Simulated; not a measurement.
Ideal-gas functions of `[Cl][SnH]([Cl])[GeH3]` at 600 K and 1 bar, from a frequency run at PBE0-D4/def2-TZVP.

Molar mass 266.26 g/mol, point group Cs (symmetry number 1), electronic degeneracy 1, moments of inertia 303.592, 557.475, 749.299 u Å². Harmonic wavenumbers (cm⁻¹, unscaled): 59, 62, 82, 112, 222, 367, 370, 438, 450, 559, 575, 768, 873, 873, 1950, 2163, 2179, 2189.

Use S(trans) = R[1.5 ln M + 2.5 ln T − 1.1517]; rotational temperatures θ = 24.2544 K / I; S(rot) = R[ln(√π/σ · √(T³/θAθBθC)) + 1.5]; for each mode x = 1.438777 ν̃/T, S = R[x/(eˣ − 1) − ln(1 − e⁻ˣ)] and H = RT x/(eˣ − 1); 1 cm⁻¹ = 0.0119627 kJ/mol; R = 8.31446 J/(mol·K).

Task: By hand: the entropy, in J/(mol·K).

Result: Translation 193.0. Rotation: θ = 0.0799, 0.0435, 0.0324 K, giving 134.8. Vibration, mode by mode: 24.58, 24.17, 21.85, 19.27, 13.65, 9.64, 9.58, 8.28, 8.07, 6.47, 6.27, 4.32, 3.54, 3.54, 0.44, 0.29, 0.28, 0.27, in all 164.5. Electronic 0.0. Sum 492.3 J/(mol·K).

Task: By hand: H − E and G − E in kJ/mol, counted from the electronic energy.

Result: Zero-point energy ½ × 14291 × 0.0119627 = 85.5; thermal vibration 43.7; translation, rotation and pV give 4 RT = 20.0. H − E = 149.2 kJ/mol, and G − E = 149.2 − 600 × 492.3/1000 = -146.2 kJ/mol.

Vibration gives 33 % of the entropy, 89.9 J/(mol·K) of it from the modes under 150 cm⁻¹: soft modes count most, and the harmonic formula is weakest for them.

Wall times of runs on this molecule (8 atoms): PBE0-D4/def2-TZVP relaxation, 13 s; PBE0-D4/def2-TZVP vibrational analysis, 85 s. They ran on 4 threads of Intel Xeon 6975P-C. The hosts were shared, and the program was a development build.
